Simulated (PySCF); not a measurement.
## Computed structure and properties of [Sm(CN)2]+

System: [Sm(CN)2]+ (singlet in the valence; each metal's 4f electrons, 5 of them, lie in its core potential, out of spins and levels); start: template (C2v). Method: PySCF 2.14.0, RKS PBE0, Sm lcecp-1-SVP with ECP51, C def2-SVP, N def2-SVP; non-relativistic Hamiltonian with scalar-relativistic core potentials where named; density fitting; no spin-orbit coupling.

Input of the relaxation:

```python
mol = gto.M(atom='''
Sm     0.00000     0.00000    -0.32469
C      2.26970    -0.00000     0.69111
N      3.33760    -0.00000     1.16901
C     -2.26970     0.00000     0.69111
N     -3.33760     0.00000     1.16901''',
    basis={'Sm': 'lcecp-1-SVP', 'C': 'def2-SVP', 'N': 'def2-SVP'},
    ecp={'Sm': 'lcecp-1-SVP'},
    charge=1, spin=0)
mf = dft.RKS(mol, xc='PBE0')
mf.grids.atom_grid = (50, 194)  # f atoms: unpruned, at least (60, 302)
mf = mf.density_fit()  # fitting sets: Sm AutoAux, C def2-universal-JKFIT, N def2-universal-JKFIT
mf.conv_tol = 1e-08; mf.max_cycle = 55
mf.kernel(dm0)  # dm0: converged density of the start geometry
# quasi-Newton relaxation in Cartesian coordinates to a largest gradient under 0.00045 Eh/bohr, steps kept in the point group
```

Run from Python with OMP_NUM_THREADS=2; the lines above give its settings. Where DIIS fails, smearing, a level shift and second-order steps follow.
It took 34 s on 2 threads of Arm Neoverse V2, on a shared host, from the converged density of the start.

Course of the relaxation:

```tsv
step	energy above end (eV)	largest force component within the symmetry (eV/Å)
0	0.4645	1.501
1	0.2261	0.687
2	0.0748	0.603
3	0.0409	0.436
4	0.0080	0.165
5	0.0039	0.041
6	0.0034	0.022
7	0.0028	0.041
8	0.0018	0.151
9	0.0010	0.194
10	0.0001	0.039
11	0.0000	0.060
12	0.0000	0.010
```

Relaxed geometry (C2v):

```xyz
5

Sm    0.0000    0.0000   -0.6036
C     1.8932    0.0000    0.6987
N     2.8944    0.0000    1.3008
C    -1.8932    0.0000    0.6987
N    -2.8944    0.0000    1.3008
```

```
    contact      Å
Sm1–C2 (CN)  2.298
Sm1–C4 (CN)  2.298
```

On the finer grid (75, 302):

```json
{
 "HOMO": "-14.06 eV",
 "LUMO": "-8.48 eV",
 "Dipole about the centre of mass": "8.29 D",
 "Set of Mulliken populations of Sm1 outside the core potential": "s 2.22, p 6.10, d 1.02, f 0.04",
 "D3(BJ) dispersion energy (not in the energies)": "-0.102 eV"
}
```

```tsv
atom	Mulliken (e)	Löwdin (e)	spin (e)
Sm1	1.62	1.34	0.00
C2	-0.33	-0.26	0.00
N3	0.02	0.09	0.00
C4	-0.33	-0.26	0.00
N5	0.02	0.09	0.00
```

The 4f levels lie in the core potential and are missing. Their spin isn't counted.

On the grid (50, 194), as all that follows. Harmonic modes: a minimum within the noise of the softest modes; lowest 44 cm⁻¹ (negative: unstable), highest 2273 cm⁻¹, zero-point energy 0.370 eV.

Taking off one CN (charge -1, singlet; the rest: singlet) in vacuum, both parts rigid, costs 13.41 eV; the small basis without counterpoise inflates it. Most of it is the attraction of opposite charges; other ways to part are cheaper, and one spin state was tried for the rest.

Rigid scan of CN along the line from its metal:

```
distance to C2 (Å)  energy (eV)
              2.00        0.880
              2.10        0.345
              2.20        0.076
              2.30        0.000
              2.40        0.062
              2.50        0.219
              2.70        0.706
              3.00        1.607
              3.40        2.770
              3.90        3.915
```

One start shape was tried, so this needn't be the lowest isomer.

An lcecp potential fixes the number of 4f electrons, so in runs with it no electron can move into or out of that shell.
